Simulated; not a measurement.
Coulomb parameter of the 6d shell of neutral darmstadtium in the model configuration [Rn] 5f14 6d9 7s1, as a second difference U = [E(n + 0.25) + E(n - 0.25) - 2 E(n)] / (0.25)^2 with all orbitals relaxed. "Bare": the charge of the atom changes with n. "Screened": the 7s shell takes up the change at fixed total charge, which measures U(6d,6d) + U(7s,7s) - 2 U(6d,7s). All-electron calculation, Dirac Kohn-Sham, PBE, spin-unpolarised, spherical densities, point nucleus; open shells are shared between the two j in proportion to 2j + 1. Program: a radial shooting solver on a logarithmic mesh with Libxc functionals.

start: configuration [Rn] 5f14 6d9 7s1; E - E(n) (eV) 0.000
bare +0.25: configuration [Rn] 5f14 6d9.25 7s1; E - E(n) (eV) -1.196
bare -0.25: configuration [Rn] 5f14 6d8.75 7s1; E - E(n) (eV) 1.730
screened +0.25: configuration [Rn] 5f14 6d9.25 7s0.75; E - E(n) (eV) 0.595
screened -0.25: configuration [Rn] 5f14 6d8.75 7s1.25; E - E(n) (eV) -0.572

U(bare) = 8.547 eV, U(screened by 7s) = 0.358 eV. The step up makes a negative ion, whose loosely bound charge lowers the bare value.

Timing: 5 timed runs behind this needed 0.23 to 0.25 s of wall time each (median 0.24 s), on one thread (processor not recorded).
